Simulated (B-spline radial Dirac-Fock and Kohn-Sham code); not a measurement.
## Ra³⁺: scattering cross sections and density moments

System: the Ra³⁺ ion in the configuration [Xe] 4f14 5d10 6s2 6p5.

These are calculated numbers from a radial finite-basis atomic code; the model is relativistic Hartree-Fock (Dirac-Fock) wave functions, averaged over the configuration.

| Quantity | Value |
| --- | --- |
| Sum of ⟨r⟩ | 45.04 bohr |
| Sum of ⟨r²⟩ | 51.45 bohr² |
| Sum of ⟨1/r⟩ | 726.21 per bohr |
| Langevin diamagnetic susceptibility | -40.7 × 10⁻⁶ cm³/mol |
| Lamb shielding (α²/3)Σ⟨1/r⟩ | 12890 ppm |

Coherent scattering is the Thomson cross section weighted by f₀², without anomalous dispersion; incoherent scattering is Klein-Nishina weighted by S. The Lamb formula is the non-relativistic shielding expression. Electron correlation is left out.

```
hν (keV)  coherent (b)  incoherent (b)  incoherent per electron (b)
       1          4673          0.7764                      0.00913
       2          4340           2.519                       0.0296
       5          3182           8.065                       0.0949
      10          1977           14.92                        0.176
 17.4793          1122           21.76                        0.256
      20         953.6           23.39                        0.275
      50         270.5           32.88                        0.387
     500         4.844           23.89                        0.281
```

Incoherent scattering overtakes coherent scattering between 50 and 500 keV.
